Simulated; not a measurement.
Species: the actinium ion Ac4+. Configuration: [Hg] 6p5.

Method: scalar-relativistic Kohn-Sham, SCAN, spin-polarised, spherical densities, finite nucleus; open shells are filled with parallel spins first (spin-orbit coupling, left out, can overturn this in heavy ions); meta-GGA in the generalised Kohn-Sham scheme; Fermi nuclear charge, rms radius 5.6697 fm; computed with a radial shooting solver on a logarithmic mesh with Libxc functionals.

Energy parts (hartree):
| part | energy |
|---|---|
| total | -25692.4254 |
| kinetic | 29794.8454 |
| electron-nucleus | -64565.3132 |
| Hartree | 9523.2936 |
| exchange-correlation | -445.2512 |

Orbitals (lengths in bohr, moments of r in powers of bohr; <r^-3> diverges for s and p1/2):
| orbital | occ. | eigenvalue (hartree) | <r^-3> |
|---|---|---|---|
| 1s up | 1 | -3937.493 | - |
| 1s down | 1 | -3937.491 | - |
| 2s up | 1 | -729.2636 | - |
| 2s down | 1 | -729.2627 | - |
| 2p up | 3 | -612.7648 | 41330 |
| 2p down | 3 | -612.7635 | 41330 |
| 3s up | 1 | -183.4041 | - |
| 3s down | 1 | -183.4030 | - |
| 3p up | 3 | -150.6260 | 9904 |
| 3p down | 3 | -150.6247 | 9904 |
| 3d up | 5 | -120.5810 | 1130 |
| 3d down | 5 | -120.5796 | 1130 |
| 4s up | 1 | -46.83961 | - |
| 4s down | 1 | -46.83817 | - |
| 4p up | 3 | -36.07383 | 2554 |
| 4p down | 3 | -36.07255 | 2553 |
| 4d up | 5 | -24.67252 | 264.1 |
| 4d down | 5 | -24.67072 | 264.1 |
| 4f up | 7 | -12.45332 | 57.65 |
| 4f down | 7 | -12.45085 | 57.65 |
| 5s up | 1 | -11.08123 | - |
| 5s down | 1 | -11.08047 | - |
| 5p down | 3 | -7.83861 | 567.2 |
| 5p up | 3 | -7.83814 | 567.7 |
| 5d up | 5 | -4.27294 | 46.78 |
| 5d down | 5 | -4.26845 | 46.93 |
| 6s up | 1 | -2.77407 | - |
| 6s down | 1 | -2.72822 | - |
| 6p up | 3 | -1.96697 | 100.4 |
| 6p down | 2 | -1.92330 | 99.50 |

The highest occupied level is 6p down at -52.336 eV. The electron density at the nucleus is 5.308e+06 e/bohr^3 (large components only). The spin density at the nucleus is -4.06 e/bohr^3 (1s -0.64, 2s 0.28, 3s 1.37, 4s 2.15, 5s 6.19, 6s -13.40). The density falls to 0.001 e/bohr^3 at r = 3.52 bohr. Summed over all electrons, <r^2> = 46.51 bohr^2, which gives a Langevin (diamagnetic) susceptibility term of -36.8 x 10^-6 cm^3/mol. For comparison, the ionisation energy in NIST's Atomic Spectra Database is 55 eV (theoretical). In exact Kohn-Sham theory the highest level is minus the ionisation energy, but local and semilocal functionals leave it too shallow, through self-interaction and a potential that decays too fast; potentials with the right tail come closer. Spin moment in Bohr magnetons: 1.

Empty levels of this run are not shown, since the potential may be unsettled where no density lies.

The run behind this took 0.37 s of wall time on one thread (processor not recorded).
